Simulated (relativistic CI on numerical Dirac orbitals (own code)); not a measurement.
**Inner-shell lines of Fr82+**

These numbers are calculated, not measured: Dirac-Coulomb-Breit CI, orbitals from a KLI potential per configuration, QED by a radiative potential, valence Slater integrals scaled by 0.9 (own radial code, finite nucleus).

CI space: 1s²2s²2p, 1s2s²2p², 1s2s²2p3p, 1s²2s2p², 1s2s2p³, 1s2s2p²3p. Levels of other configurations are missing.

The table holds the strongest lines. The upper levels have an inner-shell vacancy. Auger decay, open to those above the ionisation limit, is not computed, and radiative decays to configurations outside the model are missing too. Absolute energies can be off by a few tenths of a per cent, and at this charge the scaling can make term splittings too narrow, so close lines can change order. LS names give the leading component, which can be well under half, for lower levels too. Brackets number the levels in order of energy.

```csv
E (eV),Upper,Lower,A (s⁻¹),gA (s⁻¹)
84080.8,1s2s2p³ ⁴P°5/2 [16],1s²2s2p² ²D5/2 [5],1.60e+16,9.61e+16
84117.9,1s2s2p³ ⁴P°5/2 [16],1s²2s2p² ⁴P3/2 [4],1.85e+16,1.11e+17
84135.9,1s2s²2p² ⁴P1/2 [11],1s²2s²2p ²P°1/2 [1],3.59e+16,7.18e+16
84150.3,1s2s2p³ ⁴D°7/2 [23],1s²2s2p² ⁴P5/2 [8],2.33e+16,1.87e+17
84151.4,1s2s2p³ ²D°5/2 [26],1s²2s2p² ²P3/2 [9],1.41e+16,8.46e+16
84151.6,1s2s2p³ ⁶S°5/2 [24],1s²2s2p² ⁴P5/2 [8],1.48e+16,8.87e+16
84166.9,1s2s²2p² ²D5/2 [12],1s²2s²2p ²P°3/2 [3],2.37e+16,1.42e+17
84170.5,1s2s2p³ ⁴P°3/2 [27],1s²2s2p² ²S1/2 [10],2.35e+16,9.41e+16
84175.3,1s2s2p³ ²P°3/2 [17],1s²2s2p² ²D5/2 [5],1.45e+16,5.79e+16
84179.4,1s2s²2p² ⁴P3/2 [13],1s²2s²2p ²P°3/2 [3],2.11e+16,8.43e+16
84207.0,1s2s²2p² ²P1/2 [14],1s²2s²2p ²P°3/2 [3],2.40e+16,4.80e+16
84218.4,1s2s2p³ ²D°3/2 [30],1s²2s2p² ²P3/2 [9],1.91e+16,7.65e+16
84345.0,1s2s2p³ ²P°3/2 [19],1s²2s2p² ²D5/2 [5],1.42e+16,5.68e+16
87234.1,1s2s2p³ ²P°3/2 [17],1s²2s2p² ⁴P1/2 [2],3.09e+16,1.23e+17
87248.0,1s2s2p³ ⁴D°7/2 [23],1s²2s2p² ²D5/2 [5],1.06e+16,8.50e+16
87295.3,1s2s2p³ ²P°1/2 [18],1s²2s2p² ⁴P1/2 [2],3.97e+16,7.94e+16
87304.8,1s2s²2p² ⁴P3/2 [13],1s²2s²2p ²P°1/2 [1],1.10e+16,4.40e+16
87332.4,1s2s²2p² ²P1/2 [14],1s²2s²2p ²P°1/2 [1],4.07e+16,8.15e+16
87336.2,1s2s2p³ ²S°1/2 [29],1s²2s2p² ²P1/2 [6],3.47e+16,6.94e+16
87354.0,1s2s2p³ ²D°3/2 [30],1s²2s2p² ²D3/2 [7],4.02e+16,1.61e+17
87374.9,1s2s2p³ ²D°5/2 [26],1s²2s2p² ²D5/2 [5],3.43e+16,2.06e+17
87378.8,1s2s2p³ ⁴S°3/2 [25],1s²2s2p² ⁴P3/2 [4],4.50e+16,1.80e+17
87394.4,1s2s2p³ ⁴P°3/2 [27],1s²2s2p² ²D5/2 [5],2.29e+16,9.18e+16
87405.4,1s2s²2p² ²D3/2 [15],1s²2s²2p ²P°1/2 [1],2.93e+16,1.17e+17
87411.3,1s2s²2p² ⁴P5/2 [20],1s²2s²2p ²P°3/2 [3],1.03e+16,6.20e+16
87447.4,1s2s2p³ ⁴P°5/2 [34],1s²2s2p² ⁴P5/2 [8],2.91e+16,1.75e+17
87454.6,1s2s2p³ ⁴P°1/2 [28],1s²2s2p² ⁴P3/2 [4],2.79e+16,5.58e+16
87459.8,1s2s2p³ ²D°5/2 [31],1s²2s2p² ²D3/2 [7],1.45e+16,8.70e+16
87476.2,1s2s2p³ ²P°1/2 [36],1s²2s2p² ²P3/2 [9],5.20e+16,1.04e+17
87476.5,1s2s2p³ ²D°3/2 [32],1s²2s2p² ²P1/2 [6],1.64e+16,6.55e+16
87479.3,1s2s²2p² ²P3/2 [21],1s²2s²2p ²P°3/2 [3],6.07e+16,2.43e+17
87515.1,1s2s²2p² ²S1/2 [22],1s²2s²2p ²P°3/2 [3],3.06e+16,6.11e+16
87540.7,1s2s2p³ ²P°3/2 [35],1s²2s2p² ⁴P5/2 [8],4.41e+16,1.77e+17
87547.7,1s2s2p³ ²D°5/2 [31],1s²2s2p² ²D5/2 [5],1.13e+16,6.80e+16
87584.2,1s2s2p³ ²P°3/2 [37],1s²2s2p² ²P3/2 [9],2.97e+16,1.19e+17
```

The calculation behind this took 0.35 s on one thread (processor not recorded).
